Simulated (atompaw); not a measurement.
PBEsol PAW (atompaw) dataset for terbium (Tb), scalar-relativistic all-electron reference.

```json
{
 "Element": "terbium (Tb)",
 "Generator": "atompaw 4.2.0.5",
 "Type": "PAW",
 "Functional": "PBEsol",
 "Relativity": "scalar-relativistic",
 "Frozen core": "[Kr] 4d10",
 "Valence charge": "19",
 "Reference configuration": "4f9 5s2 5p6 5d0 6s1 6p0 (charge +1)",
 "Partial waves": "5s (bound): rc 2.30 bohr; 6s (bound): rc 3.00 bohr; 5p (bound): rc 1.75 bohr; 6p (bound, empty): rc 2.40 bohr; 5d (bound, empty): rc 3.00 bohr; 5d channel at -0.1 Ry: rc 3.00 bohr; 4f (bound): rc 1.30 bohr; 4f channel at 0.4 Ry: rc 1.30 bohr",
 "Local potential": "troulliermartins scheme with l = 4 at 0 Ry, radius 2.30 bohr",
 "Core correction": "smooth core density matched at 1.80 bohr",
 "Augmentation charge": "gaussian compensation charge, radius 2.35 bohr; PAW radius 3.00 bohr; waves and projectors: custom rrkj gramschmidtortho"
}
```

All-electron outer shells of the reference configuration (PBEsol, scalar-relativistic, ld1.x):

```tsv
shell	level (eV)	outermost node (bohr)	outermost maximum (bohr)
4p	-286.40	0.28	0.53
4d	-153.15	0.26	0.55
5s	-53.95	0.64	1.18
5p	-31.27	0.69	1.35
4f	-9.43	–	0.56
6s	-8.73	1.59	3.28
5d	-6.97	0.78	2.02
6p	-5.36	1.92	4.21
```

Q: Estimate the cutoffs (Ry, on a coarse ladder) from which the occupation-weighted sum of valence levels, in a spherical-Bessel basis at the reference potential, stays within 10 and 1 mRy of its value at 400 Ry.

A: 110 Ry and 180 Ry.

Q: What does a ghost test show?

A: No extra level below or beside the all-electron valence levels (s, p, d, f tested).

Q: Is the overlap operator S = 1 + Σ q|β⟩⟨β| positive definite (Bessel basis up to 400 Ry)?

A: Yes: its lowest eigenvalue is 0.15 (p channel).

Q: Which valence shell sets the plane-wave cutoff?

A: 4f: its level needs 110 Ry to come within 1 mRy, against 25 Ry for 5p.

Run time: the atompaw run behind this needed 14 s on one thread (processor not recorded).
